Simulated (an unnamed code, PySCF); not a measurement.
Energy difference 2 R1 → P1 + P2, each structure at its B3LYP-D3(BJ)/def2-TZVP stationary point, reached from a drawn start (curvature not checked).
P1: I4Ti (SMILES [I][Ti]([I])([I])[I]), charge 0, multiplicity 1.
R1, I3Ti (SMILES [I][Ti]([I])[I]) (charge 0, multiplicity 2):
```xyz
4

Ti     0.0001     0.0000    -0.0010
I      2.5648    -0.0098    -0.0088
I     -1.2738     2.2259    -0.0016
I     -1.2909    -2.2161     0.0113
```
P2, I2Ti (SMILES [I][Ti][I]) (charge 0, multiplicity 3, Z-matrix in Å and degrees):
```
Ti
I 1 2.6140
I 1 2.6140 2 179.84
```

| level | reaction energy (eV) | cost |
|---|---|---|
| HF/def2-SVP | 1.415 | - |
| HF/def2-TZVPP | 1.449 | - |
| HF/def2-QZVPP | 1.460 | - |
| SVWN5/def2-TZVPP | 0.320 | ×0.5 |
| PBE/def2-TZVPP | 0.421 | ×1 |
| PBE-D3(BJ)/def2-TZVPP | 0.377 | ×1 |
| PBE-D4/def2-TZVPP | 0.368 | ×1 |
| BLYP/def2-TZVPP | 0.507 | ×1 |
| BLYP-D4/def2-TZVPP | 0.396 | ×1 |
| revPBE-D3(BJ)/def2-TZVPP | 0.366 | ×1 |
| revPBE-D4/def2-TZVPP | 0.360 | ×1 |
| r2SCAN-D3(BJ)/def2-TZVPP | 0.403 | ×2 |
| r2SCAN-D4/def2-TZVPP | 0.405 | ×2 |
| B97M-V/def2-TZVPP | 0.404 | ×5 |
| B3LYP/def2-TZVPP | 0.584 | ×1 |
| B3LYP-D3(BJ)/def2-TZVPP | 0.480 | ×1 |
| PBE0/def2-TZVPP | 0.542 | ×2 |
| PBE0-D3(BJ)/def2-TZVPP | 0.496 | ×2 |
| PBE0-D4/def2-TZVPP | 0.496 | ×2 |
| BHLYP/def2-TZVPP | 0.815 | ×2 |
| BHLYP-D3(BJ)/def2-TZVPP | 0.715 | ×2 |
| BHLYP-D4/def2-TZVPP | 0.711 | ×2 |
| M06-2X/def2-TZVPP | 1.152 | - |
| CAM-B3LYP/def2-TZVPP | 0.660 | ×1 |
| CAM-B3LYP-D3(BJ)/def2-TZVPP | 0.605 | ×1 |
| CAM-B3LYP-D4/def2-TZVPP | 0.611 | ×1 |
| wB97X-V/def2-TZVPP | 0.649 | ×4 |
| wB97M-V/def2-TZVPP | 0.597 | ×5 |
| B2PLYP/def2-TZVPP | 0.113 | ×2 |
| B2PLYP-D3(BJ)/def2-TZVPP | 0.050 | ×2 |
| B2PLYP-D4/def2-TZVPP | 0.077 | ×2 |
| MP2/def2-SVP | -0.616 | - |
| MP2/def2-TZVPP | -0.415 | - |
| MP2/def2-QZVPP | -0.414 | ×3 |
| SCS-MP2/def2-TZVPP | -0.093 | - |
| SCS-MP2/def2-QZVPP | -0.074 | - |
| CCSD/def2-SVP | 0.724 | - |
| CCSD/def2-TZVPP | 0.789 | - |
| CCSD(T)/def2-SVP | 0.295 | ×0.7 |
| CCSD(T)/def2-TZVPP | 0.373 | ×6* |

P less R. No zero-point or thermal terms; singlets are restricted closed shells; open shells are unrestricted; no spin–orbit coupling. The spin states of the d-block species are the ones drawn and need not be the lowest.

Correlated levels freeze the cores. In cc and def2 sets filled d and f shells under p-block atoms count as core.

Programs: the unnamed code with Gaussian orbitals; PySCF for M06-2X and the D3/D4 terms. No computed number here is a measurement. Elements past Kr take the def2 small-core potentials, without spin–orbit coupling.

Costs are rough ratios of core time to PBE/def2-TZVPP (about 2.9 min over the structures, on one shared machine); a dash marks a level with no comparable run of its own. A star marks coupled-cluster runs past 200 virtual orbitals, where the program's memory plan changes under this machine's limit, so their costs aren't comparable with smaller runs.
